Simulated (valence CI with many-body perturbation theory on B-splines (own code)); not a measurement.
# Which ion has this spectrum?

A relativistic CI+MBPT calculation for an atom or ion with 50 electrons gives these levels (cm⁻¹):

| J | Parity | E | g |
| --- | --- | --- | --- |
| 4 | even | 0 | 0.79 |
| 2 | even | 55948 | 0.85 |
| 0 | even | 180858 |  |
| 5 | even | 252671 | 0.95 |
| 4 | even | 284069 | 0.94 |
| 1 | even | 298835 | 0.28 |
| 6 | even | 304481 | 0.96 |
| 7 | even | 311353 | 0.97 |
| 3 | even | 314091 | 0.94 |
| 8 | even | 315955 | 0.99 |
| 2 | even | 318192 | 0.78 |
| 3 | even | 326024 | 1.07 |
| 2 | even | 340536 | 1.27 |
| 5 | even | 361794 | 1.04 |

The energies are calculated, and their last digits are not significant.

Q: Which is it?
A. Ds60+
B. Sg56+
C. Hs58+
D. Bh57+

A: C. Hs58+, ground level (4f5/2^4) J=4.

Run time: the calculation behind this took 4.2 min (wall time) on one thread of Arm Neoverse V1. The host was shared, so the time is rough.
